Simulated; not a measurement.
Reactions of CH$_{4}$BFO$_{2}$ (`COB(O)F`).

Calculated with an electronic-structure code (gas phase, PBE0-D4/def2-TZVP geometries, no zero-point term in ΔE). CBS: MP2 limit from def2 TZ/QZ plus the TZ coupled-cluster correction, frozen cores. This one scheme is used for every species. Double bonds are as drawn, so ΔE can hold a change between cis and trans. Functionals use def2-TZVPP. B3LYP here is the variant with VWN-RPA as its local correlation; programs differ in this. def2 core potentials past Kr. For Br, Ge, In outer-core shells are correlated without core-valence functions, which leaves a few kJ/mol of doubt a bond. Scalar relativity is left out up to krypton. One conformer a species, not always the lowest.

```csv
reaction,ωB97M-V (kJ/mol),B3LYP-D4 (kJ/mol),CCSD(T)/CBS(def2) (kJ/mol)
`COB(O)F` + `[OH][In]([Cl])[Cl]` → `COB(O)O` + `[F][In]([Cl])[Cl]`,-8,-8,-5
`COB(O)F` + `NCC[CH2][AlH2]` → `COB(F)[CH2][AlH2]` + `NCCO`,124,123,125
`COB(O)F` + `B/C=C/[SiH3]` → `BB(F)OC` + `O/C=C/[SiH3]`,217,215,221
`COB(O)F` + `[F][GeH2][O][SiH3]` → `COB(F)O[SiH3]` + `[OH][GeH2][F]`,9,9,10
`COB(O)F` + `FC[SiH2]Br` → `OB(F)[SiH2]Br` + `COCF`,156,153,157
`COB(O)F` + `COB(S)Br` → `COB(O)Br` + `COB(F)S`,1,2,5
`COB(O)F` + `OC[NH][GeH3]` → `OB(F)[NH][GeH3]` + `COCO`,2,4,5
```

Largest T1 diagnostic: 0.014, for `[OH][In]([Cl])[Cl]`.

Wall times of runs on species here (4 to 15 atoms): PBE0-D4/def2-TZVPP single point (22 runs), 1.2 to 7.5 s each; PBE0-D4/def2-TZVP vibrational analysis (16 runs), 41 s to 4.9 min each. They ran on 2 to 4 threads of various AMD EPYC, Arm Neoverse and Intel Xeon processors (where recorded). Some hosts were shared, and the program was a development build.
